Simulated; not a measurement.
Calculated with an electronic-structure code (gas phase, PBE0-D4/def2-TZVP geometries, no zero-point term in ΔE). CCSD(T)/CBS is the MP2 limit (def2-TZVPP, def2-QZVPP) plus CCSD(T) − MP2 in def2-TZVPP, frozen cores. This one scheme is used for every species. DFT in def2-TZVPP. One conformer a species, not always the lowest.

`N=C([SiH3])BO` + CH₃SH → `CSBO` + `N=C[SiH3]`  (ligand exchange at a B–C bond)

```csv
species,BLYP-D4 energy (Eh)
`N=C([SiH3])BO`,-486.09210
CH₃SH,-438.70464
`CSBO`,-539.48318
`N=C[SiH3]`,-385.33704
```

(1) Work out ΔE.

(2) What do rigid-rotor, harmonic-oscillator terms from PBE0-D4/def2-TZVP frequencies (298.15 K, 1 bar) make of the CCSD(T)/CBS value? (Best estimate.)

Largest T1 diagnostic among the species: 0.014.

## Answers

(1) ΔE = (-539.48318) + (-385.33704) − (-486.09210) − (-438.70464) = -0.02348 Eh = -61.6 kJ/mol. CCSD(T)/CBS gives -62.0 kJ/mol.

(2) The program gave: ΔZPE = +4.5 kJ/mol, ΔH = -57.7 kJ/mol, ΔS = 8 J/(mol·K), ΔG = -60.2 kJ/mol. Modes under 50 cm⁻¹ make the entropy rough.

Leaving LDA and LC-ωPBE aside and taking each functional with its dispersion term where it has one, the values, not all of them listed here, spread over 6.5 kJ/mol, from r2SCAN-D4 to CAM-B3LYP-D4.

Wall times of runs on species here (6 to 11 atoms): BLYP-D4/def2-TZVPP single point (4 runs), 0.3 to 2.7 s each; PBE0-D4/def2-TZVP vibrational analysis (4 runs), 7.5 s to 3 min each. They ran on 2 to 4 threads of various AMD EPYC, Arm Neoverse and Intel Xeon processors. The hosts were shared with other jobs. The program was a development build.
